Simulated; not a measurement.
MnCl tetracyanoporphyrin (C24H8ClMnN8) was relaxed with r2SCAN-D4 (def2-SVP) in these states: neutral quintet, neutral triplet. The geometries follow in no particular order.

Single mean-field runs in def2-SVP are fitted with def2-universal-jkfit.

A:

```xyz
42

N    -0.905    3.576    4.770
C    -0.740    2.886    3.844
C    -0.545    2.043    2.708
C    -0.045    2.635    1.539
C     0.272    4.034    1.419
C     0.728    4.220    0.146
C     0.685    2.932   -0.495
N     0.199    1.976    0.360
C     1.079    2.706   -1.823
C     1.561    3.824   -2.569
N     1.948    4.738   -3.180
C     1.036    1.462   -2.470
C     1.437    1.254   -3.837
C     1.254   -0.073   -4.097
C     0.744   -0.660   -2.885
N     0.603    0.289   -1.904
C     0.429   -2.020   -2.747
C     0.639   -2.866   -3.878
N     0.805   -3.555   -4.803
C    -0.078   -2.610   -1.579
C    -0.404   -4.007   -1.463
C    -0.861   -4.193   -0.190
C    -0.808   -2.908    0.454
N    -0.341   -1.947   -0.407
C    -1.197   -2.682    1.784
C    -1.664   -3.803    2.535
N    -2.050   -4.717    3.147
C    -1.161   -1.437    2.429
C    -1.572   -1.227    3.792
C    -1.389    0.100    4.052
C    -0.868    0.685    2.845
N    -0.745   -0.261    1.857
H     0.153    4.767    2.216
H     1.067    5.139   -0.330
H     1.808    2.035   -4.500
H     1.442   -0.620   -5.020
H    -0.293   -4.739   -2.262
H    -1.208   -5.111    0.284
H    -1.952   -2.006    4.453
H    -1.585    0.649    4.972
Mn    0.204   -0.041    0.067
Cl    2.319   -0.468    0.763
```

B:

```xyz
42

N    -0.854   -3.488   -4.828
C    -0.677   -2.807   -3.899
C    -0.455   -1.970   -2.762
C    -1.043   -0.698   -2.768
C    -1.842   -0.195   -3.854
C    -2.233    1.062   -3.494
C    -1.666    1.305   -2.194
N    -0.927    0.230   -1.760
C    -1.848    2.495   -1.476
C    -2.649    3.516   -2.073
N    -3.298    4.352   -2.562
C    -1.304    2.748   -0.210
C    -1.503    3.975    0.514
C    -0.831    3.837    1.694
C    -0.234    2.528    1.671
N    -0.516    1.870    0.496
C     0.543    2.011    2.716
C     0.737    2.836    3.867
N     0.900    3.510    4.804
C     1.143    0.744    2.716
C     1.943    0.242    3.801
C     2.345   -1.009    3.436
C     1.783   -1.251    2.133
N     1.059   -0.169    1.692
C     1.963   -2.441    1.416
C     2.747   -3.470    2.022
N     3.391   -4.309    2.513
C     1.422   -2.693    0.149
C     1.616   -3.922   -0.573
C     0.934   -3.789   -1.748
C     0.335   -2.481   -1.723
N     0.648   -1.809   -0.565
H    -2.066   -0.744   -4.768
H    -2.849    1.769   -4.047
H    -2.083    4.824    0.154
H    -0.739    4.549    2.514
H     2.163    0.788    4.718
H     2.966   -1.715    3.987
H     2.201   -4.769   -0.216
H     0.837   -4.503   -2.565
Mn   -0.143   -0.067    0.075
Cl   -1.914   -0.893    0.997
```

Task: Judge from the bond lengths which geometry belongs to which state (an estimate).

Result: A is the neutral quintet (Mn41–Cl42 2.268 Å, N16–Mn41 2.038 Å, N32–Mn41 2.038 Å); B is the neutral triplet (Mn41–Cl42 2.161 Å, N16–Mn41 2.017 Å, N32–Mn41 2.017 Å).

At r2SCAN-D4/def2-SVP the charge 0 triplet is spin-contaminated (final ⟨S²⟩ up to 2.27, 2.00 for a pure state). At PBE0-D4/def2-SVP a quintet lies 0.76 eV below the neutral triplet.

Time and hardware: of two timed runs behind this (r2SCAN-D4/def2-SVP relaxation; inputs of 42 atoms), the shorter took 68 s of wall time and the longer 81 s, on one NVIDIA H100 GPU, with 2 threads of AMD EPYC 7R13. Launch command: `dft run in.yaml --threads 2 --pin off --events-out ev --progress --plain --max-ram 22528MiB --backend cuda --devices 0, --max-vram 18GiB`. The hosts and some GPUs were shared, and the program was a development build.
